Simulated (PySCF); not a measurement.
Cost against size for one kind of job: GIAO PBE0/pcSseg-1 NMR shielding, non-relativistic, gas phase in PySCF 2.14.0, density-fitted response routines; work: shieldings, charges and field gradients. Hardware: an Arm Neoverse N1 with one thread, no GPU, on a shared host. Other jobs ran on the host; a repeat could differ by tens of per cent or more.

```json
{"species (SMILES)": "C=CBN(C)C", "atoms": "16", "electrons": "46", "basis functions": "152", "SCF cycles": "13", "wall time": "25 s"}
{"species (SMILES)": "C#[C][Ga@H-]([F])[N+]#CC", "atoms": "12", "electrons": "76", "basis functions": "168", "SCF cycles": "14", "wall time": "38 s"}
{"species (SMILES)": "[SiH3]O[SiH2][SiH2]CCl", "atoms": "15", "electrons": "82", "basis functions": "175", "SCF cycles": "12", "wall time": "?"}
{"species (SMILES)": "B/C(BF)=C/C(=C)C", "atoms": "17", "electrons": "58", "basis functions": "181", "SCF cycles": "14", "wall time": "50 s"}
{"species (SMILES)": "COC[SiH2][SiH2]C=O", "atoms": "17", "electrons": "72", "basis functions": "183", "SCF cycles": "14", "wall time": "45 s"}
{"species (SMILES)": "C=CO[SiH2]OC[SiH3]", "atoms": "17", "electrons": "72", "basis functions": "183", "SCF cycles": "14", "wall time": "?"}
{"species (SMILES)": "[BH3-][n+]1cccc(OC)c1", "atoms": "19", "electrons": "66", "basis functions": "203", "SCF cycles": "14", "wall time": "53 s"}
{"species (SMILES)": "CC[SiH2][GeH2][O][GeH3]", "atoms": "18", "electrons": "110", "basis functions": "217", "SCF cycles": "12", "wall time": "88 s"}
{"species (SMILES)": "[BH3-][P@H+](CCC)CSC", "atoms": "24", "electrons": "82", "basis functions": "230", "SCF cycles": "14", "wall time": "85 s"}
{"species (SMILES)": "C=CO[Si@](O)([SiH3])B(C)C", "atoms": "22", "electrons": "86", "basis functions": "232", "SCF cycles": "14", "wall time": "?"}
{"species (SMILES)": "C=C(C[SiH3])[SiH2]OC(C)=S", "atoms": "21", "electrons": "94", "basis functions": "234", "SCF cycles": "14", "wall time": "97 s"}
{"species (SMILES)": "CCC[Si@H]([GeH3])O[SiH2]O", "atoms": "22", "electrons": "108", "basis functions": "244", "SCF cycles": "12", "wall time": "1.9 min"}
{"species (SMILES)": "CO[C@@H](C)O[SiH2][SiH2][GeH3]", "atoms": "22", "electrons": "108", "basis functions": "244", "SCF cycles": "12", "wall time": "1.8 min"}
{"species (SMILES)": "C[CH](C)[GeH]([O][SiH3])[O][SiH3]", "atoms": "22", "electrons": "108", "basis functions": "244", "SCF cycles": "12", "wall time": "1.8 min"}
```

Q: Estimate the withheld figures.

A: `[SiH3]O[SiH2][SiH2]CCl`: 43 s; `C=CO[SiH2]OC[SiH3]`: 49 s; `C=CO[Si@](O)([SiH3])B(C)C`: 1.9 min.
